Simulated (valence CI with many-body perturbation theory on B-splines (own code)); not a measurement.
**Th77+: calculated level list**

Calculated by valence CI with perturbative core correlation (CI+MBPT): three valence electrons over a frozen Dirac-Fock core [Ne], a basis of 11 s, 11 p, 10 d, 8 f, 5 g, 2 h functions for each j, with the one-electron correlation potential Σ1, the two-electron term Σ2, the three-electron term Σ3, Breit, model QED; selected CI, second order for the rest, scaled by the run's own slope (own B-spline code, finite nucleus).

The last digits are not significant, and no measured levels were compared; by estimate large intervals hold to a few tenths of a per cent, small ones and those within an open d or f shell to about a per cent.

Levels 1 to 45 of 156, with energies above the lowest level, (3s^2 3p1/2) J=1/2. "Leading %" is the weight of the configuration and term that name the level; weights of strongly mixed levels are sums over their largest components and can fall short. In the jj column 3d3/2^4 stands for four electrons in 3d with j = 3/2.

```tsv
No.	Configuration	Term	J	E (Ry)	Leading %	Second component	Leading jj	g
1	3s2 3p	2P°	1/2	0.00	100		3s^2 3p1/2 (100 %)	0.636
2	3s 3p2	4P	1/2	17.16	48	32 % 3s 3p2 2S	3s 3p1/2^2 (100 %)	2.035
3	3s2 3p	2P°	3/2	69.42	99		3s^2 3p3/2 (99 %)	1.313
4	3s 3p2	4P	3/2	83.56	87	10 % 3s 3p2 2D	3s 3p1/2 3p3/2 (99 %)	1.599
5	3s 3p2	2D	5/2	85.34	64	35 % 3s 3p2 4P	3s 3p1/2 3p3/2 (99 %)	1.317
6	3s 3p2	2D	3/2	87.00	40	28 % 3s 3p2 2P	3s 3p1/2 3p3/2 (73 %)	0.967
7	3s 3p2	2P	1/2	88.21	68	32 % 3s 3p2 4P	3s 3p1/2 3p3/2 (100 %)	1.287
8	3s2 3d	2D	3/2	91.83	72	18 % 3s 3p2 2D	3s^2 3d3/2 (72 %)	0.834
9	3s 3p 3d	4F°	3/2	103.13	55	13 % 3s 3p 3d 2D°	3s 3p1/2 3d3/2 (82 %)	0.702
10	3p3	2P°	3/2	104.64	30	21 % 3s 3p 3d 4F°	3p1/2^2 3p3/2 (60 %)	1.067
11	3s 3p 3d	4F°	5/2	105.16	38	36 % 3s 3p 3d 2F°	3s 3p1/2 3d3/2 (99 %)	1.001
12	3s2 3d	2D	5/2	105.54	98		3s^2 3d5/2 (98 %)	1.183
13	3s 3p 3d	4D°	1/2	107.79	54	40 % 3s 3p 3d 2P°	3s 3p1/2 3d3/2 (100 %)	0.411
14	3s 3p 3d	4D°	3/2	108.82	26	22 % 3s 3p 3d 2P°	3s 3p1/2 3d3/2 (79 %)	1.259
15	3s 3p 3d	4P°	5/2	120.03	38	32 % 3s 3p 3d 4D°	3s 3p1/2 3d5/2 (100 %)	1.343
16	3s 3p 3d	2F°	7/2	121.50	39	38 % 3s 3p 3d 4F°	3s 3p1/2 3d5/2 (100 %)	1.222
17	3s 3p 3d	2F°	5/2	122.45	50	24 % 3s 3p 3d 2D°	3s 3p1/2 3d5/2 (99 %)	1.027
18	3s 3p 3d	2P°	3/2	122.77	39	32 % 3s 3p 3d 2D°	3s 3p1/2 3d5/2 (97 %)	1.112
19	3p2 3d	2D	3/2	124.06	43	32 % 3p2 3d 4F	3p1/2^2 3d3/2 (99 %)	0.773
20	3p2 3d	2D	5/2	140.50	36	19 % 3p2 3d 4D	3p1/2^2 3d5/2 (99 %)	1.183
21	3s 3p2	4P	5/2	154.00	64	36 % 3s 3p2 2D	3s 3p3/2^2 (100 %)	1.434
22	3s 3p2	2S	1/2	157.59	67	20 % 3s 3p2 4P	3s 3p3/2^2 (99 %)	1.942
23	3s 3p2	2P	3/2	158.26	58	32 % 3s 3p2 2D	3s 3p3/2^2 (99 %)	1.182
24	3p3	2D°	5/2	172.24	54	17 % 3s 3p 3d 2D°	3p1/2 3p3/2^2 (54 %)	1.186
25	3p3	4S°	3/2	173.02	46	38 % 3p3 2D°	3p1/2 3p3/2^2 (84 %)	1.423
26	3s 3p 3d	4P°	1/2	174.44	47	39 % 3p3 2P°	3s 3p3/2 3d3/2 (61 %)	1.570
27	3s 3p 3d	4D°	3/2	174.66	41	28 % 3s 3p 3d 4P°	3s 3p3/2 3d3/2 (91 %)	1.249
28	3p3	2P°	1/2	174.98	40	35 % 3s 3p 3d 4P°	3s 3p3/2 3d3/2 (59 %)	1.226
29	3s 3p 3d	2F°	7/2	175.29	45	42 % 3s 3p 3d 4F°	3s 3p3/2 3d3/2 (98 %)	1.198
30	3p3	2D°	5/2	175.43	29	27 % 3s 3p 3d 4D°	3s 3p3/2 3d3/2 (69 %)	1.160
31	3s 3p 3d	2D°	3/2	178.18	57	17 % 3s 3p 3d 4P°	3s 3p3/2 3d3/2 (92 %)	0.995
32	3s 3p 3d	2F°	5/2	179.19	59	14 % 3p3 2D°	3s 3p3/2 3d3/2 (85 %)	0.980
33	3s 3p 3d	2P°	1/2	179.91	56	19 % 3p3 2P°	3s 3p3/2 3d3/2 (79 %)	0.613
34	3s 3p 3d	4F°	9/2	187.51	100		3s 3p3/2 3d5/2 (100 %)	1.313
35	3s 3p 3d	2D°	5/2	189.59	45	39 % 3s 3p 3d 4P°	3s 3p3/2 3d5/2 (99 %)	1.336
36	3s 3p 3d	2F°	7/2	190.31	46	45 % 3s 3p 3d 4D°	3s 3p3/2 3d5/2 (98 %)	1.260
37	3s 3p 3d	2D°	3/2	190.74	44	36 % 3s 3p 3d 2P°	3s 3p3/2 3d5/2 (97 %)	1.129
38	3p2 3d	2F	5/2	190.81	46	34 % 3p2 3d 4F	3p1/2 3p3/2 3d3/2 (89 %)	0.944
39	3p2 3d	4F	3/2	191.63	41	25 % 3p2 3d 4D	3p1/2 3p3/2 3d3/2 (98 %)	0.879
40	3p2 3d	4D	1/2	191.92	80	16 % 3p2 3d 2P	3p1/2 3p3/2 3d3/2 (100 %)	0.168
41	3s 3p 3d	2F°	7/2	192.26	70	19 % 3s 3p 3d 4D°	3s 3p3/2 3d5/2 (100 %)	1.188
42	3p2 3d	2G	7/2	192.41	56	25 % 3p2 3d 2F	3p1/2 3p3/2 3d3/2 (98 %)	0.999
43	3s 3p 3d	2P°	1/2	192.96	82	8 % 3s 3p 3d 4D°	3s 3p3/2 3d5/2 (97 %)	0.737
44	3s 3p 3d	2P°	3/2	194.08	73	10 % 3s 3p 3d 4P°	3s 3p3/2 3d5/2 (99 %)	1.292
45	3s 3p 3d	2D°	5/2	194.24	61	22 % 3s 3p 3d 2F°	3s 3p3/2 3d5/2 (98 %)	1.111
```

The ionisation energy to 3s2 1S_0 of the next ion comes out as 10972 eV (NIST: 10970 ± 120 eV (theoretical)). All 156 levels together are meant to be complete up to 394.27 Ry.

A run of the calculation behind this needed 54 s (wall time) on one thread of Arm Neoverse V2. The host was shared, so the time is rough.
